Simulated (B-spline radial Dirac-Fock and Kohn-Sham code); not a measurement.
Scattering functions of Md⁶⁹⁺

System: Md⁶⁹⁺ in the configuration [Ar] 3d10 4s2 4p2.

The run's input, task.json:

```json
{"items": [{
  "Z": 101,
  "q": 69,
  "cfg": [[1, 0, 2], [2, 0, 2], [2, 1, 6], [3, 0, 2], [3, 1, 6], [3, 2, 10], [4, 0, 2], [4, 1, 2]],
  "A": 258,
  "rrms": 5.8921,
  "do": ["scatter"],
  "s": [0.0, 0.07, 0.08, 0.1, 0.11, 0.13, 0.16, 0.19, 0.22, 0.26, 0.31, 0.37, 0.44, 0.52, 0.61, 0.73, 0.86, 1.02, 1.21, 1.44, 1.7, 2.02, 2.39],
  "pz": [0, 0.1, 0.14, 0.2, 0.29, 0.41, 0.59, 0.85, 1.2, 1.7, 2.5, 3.5, 5.0, 7.1, 10.0, 15.0, 21.0, 30.0, 42.0, 60.0, 86.0],
  "hv_scatter": [1000, 2000, 5000, 10000, 17479.3, 30000, 50000, 1000000]
}]}
```

Run with: `python xray_run.py task.json out`

Calculated with a radial finite-basis atomic code, using Dirac-Fock orbitals of the configuration average with a finite nucleus. f₀ is the Fourier transform of the spherical electron density, S the Waller-Hartree incoherent function, and s = sin θ/λ.

```csv
s (Å⁻¹),f₀,S
0,32.000,0.000
0.07,31.977,0.025
0.08,31.970,0.032
0.1,31.953,0.050
0.11,31.943,0.061
0.13,31.921,0.085
0.16,31.880,0.128
0.19,31.831,0.180
0.22,31.774,0.241
0.26,31.685,0.334
0.31,31.555,0.472
0.37,31.369,0.665
0.44,31.115,0.926
0.52,30.776,1.268
0.61,30.339,1.701
0.73,29.672,2.343
0.86,28.855,3.098
1.02,27.743,4.078
1.21,26.316,5.264
1.44,24.508,6.673
1.7,22.457,8.183
2.02,20.047,9.901
2.39,17.526,11.709
```

f₀ starts at the number of electrons, 32. The sum of ⟨r²⟩ over the electrons is 0.6372 bohr².
